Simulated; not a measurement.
Coulomb parameter of the 6d shell of the bohrium ion Bh2+ in the model configuration [Rn] 5f14 6d2 7s1 7p2, as a second difference U = [E(n + 0.5) + E(n - 0.5) - 2 E(n)] / (0.5)^2 with all orbitals relaxed. "Bare": the charge of the atom changes with n. "Screened": the 7p shell takes up the change at fixed total charge, which measures U(6d,6d) + U(7p,7p) - 2 U(6d,7p). All-electron calculation, Dirac Kohn-Sham, LDA (Slater exchange, Perdew-Wang correlation), spin-unpolarised, spherical densities, point nucleus; open shells are shared between the two j in proportion to 2j + 1. Program: a radial shooting solver on a logarithmic mesh with Libxc functionals.

case                       configuration  E - E(n) (eV)
start              [Rn] 5f14 6d2 7s1 7p2          0.000
bare +0.5        [Rn] 5f14 6d2.5 7s1 7p2        -12.372
bare -0.5        [Rn] 5f14 6d1.5 7s1 7p2         14.995
screened +0.5  [Rn] 5f14 6d2.5 7s1 7p1.5         -5.018
screened -0.5  [Rn] 5f14 6d1.5 7s1 7p2.5          5.388

U(bare) = 10.493 eV, U(screened by 7p) = 1.479 eV, against the Slater integral F0(6d,6d) = 12.874 eV with frozen orbitals.

Timing: 5 timed runs behind this took 0.23 to 0.24 s of wall time each (median 0.23 s), on one thread (processor not recorded).
